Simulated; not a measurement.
Reactions of BBr$_{3}$ (`BrB(Br)Br`).

Calculated with an electronic-structure code (gas phase, PBE0-D4/def2-TZVP geometries, no zero-point term in ΔE). CBS: MP2 limit from def2 TZ/QZ plus the TZ coupled-cluster correction, frozen cores. Functionals use def2-TZVPP. def2 core potentials past Kr. For Br, Ga, In outer-core shells are correlated without core-valence functions, which leaves a few kJ/mol of doubt a bond. Scalar relativity is left out up to krypton. One conformer a species, not always the lowest.

| reaction | CCSD(T)/CBS(def2) (kcal/mol) |
| --- | --- |
| `BrB(Br)Br` + `[NH2][In]([F])[Br]` → `FB(Br)Br` + `[NH2][In]([Br])[Br]` | ? |
| `BrB(Br)Br` + `[OH][GaH][Cl]` → `BrBBr` + `[OH][Ga]([Cl])[Br]` | -11.9 |
| `BrB(Br)Br` + `BBr` → 2 `BrBBr` | -3.8 |
| `BrB(Br)Br` + `CO[SiH](N)[SiH3]` → `COB(Br)Br` + `N[SiH]([SiH3])Br` | -18.4 |

(1) Fill in the missing values. (Best estimate.)

Largest T1 diagnostic: 0.013, for `[NH2][In]([F])[Br]`.

## Answers

(1) Computed: `BrB(Br)Br` + `[NH2][In]([F])[Br]` → `FB(Br)Br` + `[NH2][In]([Br])[Br]`: -33.4 kcal/mol.

Wall times of runs on species here: PBE0-D4/def2-TZVP vibrational analysis (10 runs), 14 s to 7.3 min each. They ran on 2 to 4 threads of various Arm Neoverse and Intel Xeon processors (where recorded). Some shared hosts; development build.
